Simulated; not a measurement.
Reactions of CH9N3Si (`CN[SiH](N)N`).

Program: an electronic-structure code. Geometries: PBE0-D4/def2-TZVP. ΔE: electronic, gas phase. CBS: MP2 limit from def2 TZ/QZ plus the TZ coupled-cluster correction, frozen cores. This one scheme is used for every species. Elements past krypton have def2 core potentials. For As, Ge, In, Sb outer-core shells are correlated without core-valence functions, which leaves a few kJ/mol of doubt a bond. Scalar relativity is left out up to krypton. One conformer a species, not always the lowest.

```csv
reaction,CCSD(T)/CBS(def2) (kJ/mol)
`CN[SiH](N)N` + `[SiH3][AsH2]` → `CN[SiH](N)[SiH3]` + `N[AsH2]`,153
`CN[SiH](N)N` + `CC(F)C=N` → `N=C[SiH](N)N` + `CNC(C)F`,74
`CN[SiH](N)N` + `[SiH3][CH](S)[SbH2]` → `CN[SiH](N)S` + `N[CH]([SiH3])[SbH2]`,39
`CN[SiH](N)N` + `C[Si]F` → `CN[SiH](C)N` + `N[Si]F`,-61
`CN[SiH](N)N` + `O[SiH3]` → `N[SiH](N)O[SiH3]` + CH₃NH₂,?
`CN[SiH](N)N` + `CC(N)S` → `CSC(C)N` + `N[SiH](N)N`,-50
`CN[SiH](N)N` + `C[BH][InH2]` → `CB[SiH](N)N` + `C[NH][InH2]`,?
`CN[SiH](N)N` + `[Cl][GeH]([Cl])[Cl]` → `CN[SiH2]N` + `[NH2][Ge]([Cl])([Cl])[Cl]`,?
`CN[SiH](N)N` + `ClC[SiH2][GeH3]` → `N[SiH](N)[GeH3]` + `CN[SiH2]CCl`,25
`CN[SiH](N)N` + `C[CH2][Ge][OH]` → `CN[SiH](N)O` + `C[CH2][Ge][NH2]`,-37
```

Fill in the missing values. (Best estimate.)

The calculation gave: `CN[SiH](N)N` + `O[SiH3]` → `N[SiH](N)O[SiH3]` + CH₃NH₂: -68.7 kJ/mol; `CN[SiH](N)N` + `C[BH][InH2]` → `CB[SiH](N)N` + `C[NH][InH2]`: +64.7 kJ/mol; `CN[SiH](N)N` + `[Cl][GeH]([Cl])[Cl]` → `CN[SiH2]N` + `[NH2][Ge]([Cl])([Cl])[Cl]`: +50.5 kJ/mol.

Largest T1 diagnostic: 0.016, for `C[NH][InH2]`.

Wall times of runs on species here (5 to 15 atoms): PBE0-D4/def2-TZVP relaxation (31 runs), 4.4 s to 2.1 min each on 2 to 4 threads, plus one NVIDIA H100 GPU for 2 of the runs; PBE0-D4/def2-TZVP vibrational analysis (17 runs), 21 s to 9.6 min each on 2 to 4 threads. They ran on various AMD EPYC, Arm Neoverse and Intel Xeon processors (where recorded). Some hosts and some GPUs were shared, and the program was a development build.
